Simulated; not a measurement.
Excited configurations of Hs+: one electron is placed in a higher orbital outside [Rn] 5f14 6d5 7s1. The ground configuration is [Rn] 5f14 6d5 7s2. Calculated with a radial shooting solver on a logarithmic mesh with Libxc functionals: Dirac Kohn-Sham, BLYP, spin-unpolarised, spherical densities, finite nucleus; open shells fill j = l - 1/2 first; Fermi nuclear charge, rms radius 5.97 fm (estimated from 0.836 A^(1/3) + 0.57 fm). Excitation = E - E(ground); binding = E(ion) - E, where the ion is the core of charge +2; n* = 2/sqrt(2 binding) in atomic units, and the quantum defect is n - n*.

outer orbital	excitation (eV)	binding (eV)	n*	quantum defect	eigenvalue (eV)
6f5/2	15.762	3.592	3.893	2.107	-2.340
7p1/2	6.167	13.186	2.032	4.968	-9.773
7d3/2	13.900	5.454	3.159	3.841	-3.823

The Delta-SCF ionisation energy is 19.354 eV (NIST Atomic Spectra Database: 18.2 eV, semi-empirical). Self-interaction in the functional shifts the binding energies and quantum defects, so they are the method's values and not measured ones. Spin polarisation and multiplet splitting are left out, so open shells lie too high by an amount that depends on their filling.

Beside tabulated values, note that spin-unpolarised runs miss the spin-polarisation part of the exchange energy of open shells.

Cost: 5 timed runs behind this took 0.2 to 0.22 s of wall time each (median 0.21 s), on one thread (processor not recorded).
